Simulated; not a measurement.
A nudged elastic band was laid between two geometries of F2H5NO2Zr (11 atoms, charge 0, multiplicity 1).

The calculation used RKS B3LYP-D4/def2-SVP.

- movable images: 7
- climbing image: yes
- spring: 5.0 eV/Å²
- optimiser: quadratic models (default)
- start path: through a guess of the saddle point
- force threshold: 0.03 eV/Å
- iteration limit: 60
- end points: relaxed

First end point:

```xyz
11
Properties=species:S:1:pos:R:3
Zr -0.014 -0.208 0.270
O -0.277 0.147 2.181
H -0.805 0.676 2.785
F 1.712 0.239 -0.507
F -1.069 1.238 -0.461
O -0.992 -1.729 -0.489
H -1.804 -1.958 -0.949
N 1.382 -2.023 1.176
H 1.020 -2.933 0.886
H 2.352 -1.958 0.863
H 1.381 -1.998 2.197
```

Last end point:

```xyz
11
Properties=species:S:1:pos:R:3
Zr 0.396 -0.484 0.077
O -0.522 -0.300 2.276
H -1.310 -0.842 2.075
F 0.522 -0.528 -1.851
F 0.947 1.341 0.386
O -1.438 -1.290 0.138
H -2.006 -1.537 -0.601
N 1.814 -1.792 0.754
H 1.747 -2.809 0.782
H 2.790 -1.538 0.912
H -0.053 -0.728 3.005
```

Problem. Which bonds break or form, and what moves?

Solution. Bonds broken: N8–H11. Bonds formed: O2–H11.

Problem. What energy profile does the band end with?

Solution. The run converged. The highest image is number 5 of 0 to 8, 1.18 eV above the first end and 0.18 eV above the last; the last end lies 1.00 eV above the first. A vibrational analysis at the climbing image gives 2 clearly imaginary modes (598i, 84i cm⁻¹): a point of higher order. A lower path may pass nearby, or the ends, which weren't checked, may share the extra mode. The orbitals stay closed-shell, which can raise the energy where a bond breaks towards radicals; this wasn't checked here.

```
image  path coordinate (Å)  energy (eV)  N8–H11 (Å)  O2–H11 (Å)
    0                 0.00         0.00        1.02        2.71
    1                 0.68         0.01        1.02        2.53
    2                 1.36         0.08        1.02        2.30
    3                 2.05         0.21        1.02        2.06
    4                 2.73         0.47        1.04        1.73
    5                 3.41         1.18        1.44        1.11
    6                 4.27         1.06        1.93        0.99
    7                 5.13         1.02        2.35        0.97
    8                 5.98         1.00        3.11        0.97
```

Problem. What is the geometry of the highest image?

Solution. 
```xyz
11
Properties=species:S:1:pos:R:3
Zr 0.133 -0.438 0.023
O -0.204 -0.435 2.239
H -0.861 -0.437 2.943
F 1.263 -0.483 -1.540
F -0.105 1.473 0.059
O -1.401 -1.478 -0.486
H -2.165 -1.773 -0.986
N 1.539 -1.680 1.207
H 1.542 -2.685 1.016
H 2.520 -1.401 1.278
H 0.624 -1.171 2.200
```

Run time: 5.4 min on 4 threads of Arm Neoverse V2, on a shared host, peak memory 0.36 GiB.
